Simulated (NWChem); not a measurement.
```
                        SMILES          formula  geometry optimised at
-  ---------------------------  ---------------  ---------------------
A                [Si](F)[SiH3]  Si2H3F, singlet    PBE-D3(BJ)/def2-SVP
B                       C=C=CF            C3H3F    PBE-D3(BJ)/def2-SVP
C  [CH3][Ge]([CH3])([Cl])[CH3]         C3H9ClGe          PBE0/def2-SVP
D                      [SiH3]O            SiH4O          PBE0/def2-SVP
```

Rank by dipole moment, lowest first, as NWChem gives it at PW6B95/def2-SVP.

A (1.10 D), D (1.39 D), B (1.71 D), C (2.73 D)
